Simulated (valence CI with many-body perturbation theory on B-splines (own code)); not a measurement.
**Hyperfine factors and g values of Bk24+**

Computed by configuration interaction combined with many-body perturbation theory (CI+MBPT): five valence electrons over a frozen Dirac-Fock core [Xe] 4f14, a basis of 7 s, 7 p, 8 d, 6 f, 4 g, 1 h functions for each j, with the one-electron correlation potential Σ1 (screened to all orders), the two-electron term Σ2, the three-electron term Σ3, Breit, model QED; selected single and double excitations, second order for the rest, scaled by the run's own slope (own B-spline code, finite nucleus).

No measured levels were compared; by estimate terms of the open shell hold to 2 to 4 % of their energy, and close levels can change places. Among the levels kept, up to 540 cm⁻¹ of a level comes from second order outside the variational space, and about a tenth of that is noise between levels of different J, which matters for small intervals. Excitations out of the core, of the other parity, are not computed and may begin above about 89.3 eV (a cautious bound); beyond it only levels of the ground parity were kept, without lifetimes.

A/g_I is the dipole constant over the nuclear g factor μ/I (μ in nuclear magnetons, uniformly magnetised nucleus), B/Q the quadrupole constant per barn. Both hold the static response of the core; the bare values leave it out. Large factors of s and p1/2 electrons are usually good to 5 to 10 %; those of open d and f shells near neutrality can be off by tens of per cent, and small factors of p3/2, d and f electrons come from cancelling terms and can be off by a factor of two or in sign, in half-filled shells by more. B is blank for J = 1/2, where it vanishes, and for nearly pure S terms. Energies count from the lowest level.

Levels are named by their leading jj configuration (3d3/2^4 stands for four electrons in 3d with j = 3/2), which in mixed levels can hold well under half, so a name can repeat and another be missing. Letters in brackets count levels of one name in rising energy.

| Level | E (cm⁻¹) | g | A/g_I (MHz) | A/g_I bare | B/Q (MHz/b) | B/Q bare |
| --- | --- | --- | --- | --- | --- | --- |
| (5d3/2^4 5d5/2) J=5/2 | 0 | 1.309 | 3130 | 5320 | 11500 | 10100 |
| (5d3/2^3 5d5/2^2) J=5/2 [a] | 93124 | 1.346 | 898 | 3000 | 4230 | 3650 |
| (5d3/2^3 5d5/2^2) J=7/2 [a] | 116450 | 1.171 | 5240 | 6380 | 14900 | 13500 |
| (5d3/2^3 5d5/2^2) J=3/2 [a] | 119140 | 1.169 | 6920 | 8380 | 11200 | 10200 |
| (5d3/2^3 5d5/2^2) J=11/2 | 122150 | 1.111 | 7560 | 8530 | -1910 | -2110 |
| (5d3/2^3 5d5/2^2) J=9/2 | 129830 | 1.142 | 6470 | 7550 | 13700 | 12400 |
| (5d3/2^3 5d5/2^2) J=5/2 [b] | 135480 | 1.134 | 6870 | 7950 | -520 | -378 |
| (5d3/2^3 5d5/2^2) J=1/2 | 140980 | 1.780 | -9140 | -4530 |  |  |
| (5d3/2^3 5d5/2^2) J=7/2 [b] | 144440 | 1.075 | 8640 | 9460 | -16100 | -14600 |
| (5d3/2^3 5d5/2^2) J=3/2 [b] | 174930 | 0.794 | 15800 | 15100 | -14600 | -13300 |
| (5d3/2^2 5d5/2^3) J=5/2 [a] | 208640 | 1.309 | 607 | 2260 | 760 | 686 |
| (5d3/2^2 5d5/2^3) J=7/2 [a] | 224780 | 1.218 | 4110 | 5510 | -627 | -574 |
| (5d3/2^2 5d5/2^3) J=11/2 | 228680 | 1.094 | 7540 | 8330 | 219 | 211 |
| (5d3/2^2 5d5/2^3) J=9/2 [a] | 231220 | 1.149 | 6080 | 7140 | -1580 | -1440 |
| (5d3/2^2 5d5/2^3) J=1/2 [a] | 236540 | 0.486 | 26000 | 24100 |  |  |
| (5d3/2^2 5d5/2^3) J=13/2 | 240850 | 1.075 | 8270 | 9000 | -25.0 | -8.17 |
| (5d3/2^2 5d5/2^3) J=3/2 [a] | 241680 | 1.177 | 5690 | 6980 | 124 | 60.5 |
| (5d3/2^2 5d5/2^3) J=5/2 [b] | 243270 | 1.019 | 9710 | 10100 | -1730 | -1500 |
| (5d3/2^2 5d5/2^3) J=9/2 [b] | 256050 | 1.111 | 7200 | 8090 | 516 | 481 |
| (5d3/2^2 5d5/2^3) J=7/2 [b] | 259080 | 0.991 | 10700 | 11100 | -513 | -429 |
| (5d3/2^2 5d5/2^3) J=5/2 [c] | 261260 | 1.054 | 8740 | 9340 | 1440 | 1240 |
| (5d3/2^2 5d5/2^3) J=3/2 [b] | 263030 | 0.861 | 14100 | 13800 | 1200 | 1140 |
| (5d3/2^2 5d5/2^3) J=1/2 [b] | 273330 | 1.773 | -10500 | -6220 |  |  |
| (5d3/2^2 5d5/2^3) J=7/2 [c] | 275510 | 1.040 | 9400 | 10000 | 419 | 357 |
| (5d3/2^2 5d5/2^3) J=9/2 [c] | 291100 | 1.107 | 7320 | 8190 | 4480 | 4170 |
| (5d3/2^2 5d5/2^3) J=3/2 [c] | 316430 | 1.190 | 5110 | 6430 | -3580 | -3280 |
| (5d3/2^2 5d5/2^3) J=5/2 [d] | 323630 | 1.204 | 4920 | 6350 | 2930 | 2740 |
| (5d3/2 5d5/2^4) J=5/2 [a] | 344020 | 1.221 | 2560 | 3690 | -4670 | -4090 |
| (5d3/2 5d5/2^4) J=7/2 [a] | 360780 | 1.191 | 4910 | 6180 | -16600 | -15100 |
| (5d3/2 5d5/2^4) J=3/2 [a] | 365610 | 0.994 | 9190 | 9230 | -11800 | -10700 |
| (5d3/2 5d5/2^4) J=11/2 | 366870 | 1.076 | 8020 | 8710 | 1690 | 1930 |
| (5d3/2 5d5/2^4) J=9/2 | 377860 | 1.119 | 6800 | 7680 | -17100 | -15500 |
| (5d3/2 5d5/2^4) J=5/2 [b] | 386000 | 1.114 | 6960 | 7840 | 2400 | 2160 |
| (5d3/2 5d5/2^4) J=7/2 [b] | 391470 | 1.014 | 9570 | 9910 | 18500 | 16900 |
| (5d3/2 5d5/2^4) J=1/2 | 404030 | 1.289 | -3320 | -2700 |  |  |
| (5d3/2 5d5/2^4) J=3/2 [b] | 435180 | 0.866 | 15000 | 14800 | 17400 | 15900 |
| (5d5/2^5) J=5/2 | 495040 | 1.157 | 5110 | 6070 | -16400 | -14700 |
| (5d3/2^4 6s) J=1/2 | 1143100 | 2.212 | 599000 | 567000 |  |  |
| (5d3/2^3 5d5/2 6s) J=3/2 [a] | 1241300 | 1.734 | 187000 | 178000 | 3950 | 3470 |
| (5d3/2^3 5d5/2 6s) J=1/2 | 1253700 | 1.238 | -194000 | -182000 |  |  |

Cost: the calculation behind this took 27 min (wall time) on one thread of Intel Xeon at 2.3 GHz. The host was shared with other jobs.
